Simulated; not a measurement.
Species: U+. Configuration: [Rn] 5f3 7s2. Calculated with a radial shooting solver on a logarithmic mesh with Libxc functionals: Dirac Kohn-Sham, BLYP, spin-unpolarised, spherical densities, point nucleus; open shells fill j = l - 1/2 first.

Normalised radial functions P(r) = r R(r) (large component), r in bohr:

```
   r/bohr * 6p3/2 (the largest magnitude, 0.835, reaches the edge; | marks zero)
 0.001934                             *
 0.002663                             *
 0.003667                             *
  0.00501                             |*
   0.0069                             |*
 0.009426                             | *
  0.01298                             |  *
  0.01773                             |   *
  0.02442                             |    *
  0.03363                             |    *
  0.04595                             |   *
  0.06327                             *
  0.08644                        *    |
    0.119                      *      |
   0.1639                           * |
    0.224                             |      *
   0.3084                             |        *
   0.4214                           * |
   0.5803               *             |
   0.7991                     *       |
    1.092                             |           *
    1.503                             |                          *
    2.054                             |                        *
    2.828                             |            *
    3.864                             |   *
    5.321                             |*
    7.328                             *
    10.01                             *
```

6p3/2: eigenvalue -27.950 eV, 4 radial nodes at r = 0.0623, 0.175, 0.402, 0.914 bohr, <r> = 1.88 bohr, 90 % of the charge inside 2.72 bohr.

Timing: the calculation behind this needed 0.29 s of wall time on one thread (processor not recorded).
